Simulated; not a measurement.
Starting geometry of a relaxation: [ReO(OH)4]+, start shape: pentagonal planar.

```xyz
10

Re     0.2841     0.0000     0.1758
O      2.2731     0.0000     0.1758
O      0.9670     2.1019     0.1758
H      1.0937     2.4917    -0.7033
O     -1.5038     1.2990     0.1758
H     -1.8355     1.5400    -0.7033
O     -1.5038    -1.2990     0.1758
H     -1.8355    -1.5400    -0.7033
O      0.9670    -2.1019     0.1758
H      1.0937    -2.4917     1.0549
```
Charge +1, spin multiplicity 1.

Question: Where does a relaxation with PBE0-D3(BJ)/def2-TZVP with def2 ECPs, restricted as run take it?

Answer: After 41 energy evaluations the energy has fallen by 221.2 kcal/mol and it rearranges, and the centre is five-coordinate with largest angles of 173° and 146°, with a short O···O contact of 1.45 Å. Against the intended bonding: Newly counted as bonds: O2–O9 (2.47 → 1.45 Å). The end point (C1): minimum.

Final distances Re1–O2 1.821 Å, Re1–O3 1.814 Å, Re1–O5 1.809 Å, Re1–O7 1.801 Å, Re1–O9 2.306 Å; angles at Re1 39, 85, 85, 96, 96, 97, 97, 134, 146, 173°.

Another start of this set ends 63.6 kcal/mol lower at this level (square pyramidal; C1). Spin–orbit coupling is left out, which matters for heavy atoms. Bonds are judged by distance (1.2 times the sum of covalent radii, 1.32 for bridging hydrogen, 1.5 where pieces are held stiffly; atoms across a flat four-ring of two O, N, S or halogen bridges, and doubly bridged s-block atoms, are not joined).
